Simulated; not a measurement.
Computed with an electronic-structure code on PBE0-D4/def2-TZVP structures; ΔE is electronic, products minus reactants. CBS: MP2 limit from def2 TZ/QZ plus the TZ coupled-cluster correction, frozen cores. DFT in def2-TZVPP. Scalar relativity is left out up to krypton. Each species was taken in one conformer, which may not be the lowest.

Consider the ligand exchange at the Si–C bond: `N[CH]([SiH3])[ZnH]` + `C=C=C(N)F` → `C=C=C(F)N[SiH3]` + `N[CH2][ZnH]`.

| species | r2SCAN-D4 energy (Eh) |
| --- | --- |
| `N[CH]([SiH3])[ZnH]` | -2165.86626 |
| `C=C=C(N)F` | -271.21862 |
| `C=C=C(F)N[SiH3]` | -561.91262 |
| `N[CH2][ZnH]` | -1875.19092 |

Question: Work out ΔE.

Answer: ΔE = (-561.91262) + (-1875.19092) − (-2165.86626) − (-271.21862) = -0.01866 Eh = -0.51 eV. CCSD(T)/CBS gives -0.58 eV.

Largest T1 diagnostic among the species: 0.014.

From PBE to PBE0 (25 % exact exchange), in def2-TZVPP and without D4, ΔE moves by −0.06 eV. In def2-TZVPP, CCSD(T) changes the Hartree–Fock value by +0.13 eV (the triples alone add +0.03 eV) and MP2 by +0.10 eV.

Wall times of runs on species here (8 to 12 atoms): PBE0-D4/def2-TZVPP single point (4 runs), 3.1 to 4 s each; CCSD(T)/def2-TZVPP single point (2 runs), 2.3 to 5.9 min each. They ran on 2 to 4 threads of Arm Neoverse V1 or Arm Neoverse V2. The hosts were shared with other jobs. The program was a development build.
